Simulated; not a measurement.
Atom: Yb, net charge 0, singlet state.

Parts of the frozen-core correlation energy in def2-SVP (unnamed code hartree). Frozen orbitals: 13; correlated occupied orbitals by spin: 8 and 8; virtual: 60 and 60.

```csv
term,value
reference (HF),-1155.65196
MP2 opposite-spin,…
MP2 same-spin,-0.16073
CCSD correlation,-0.37095
(T),…
T1 diagnostic,0.020
largest doubles amplitude,…
```

Problem. What belongs in the gaps?

Solution. 
- MP2 opposite-spin, value: -0.26298
- (T), value: -0.02887
- largest doubles amplitude, value: 0.100
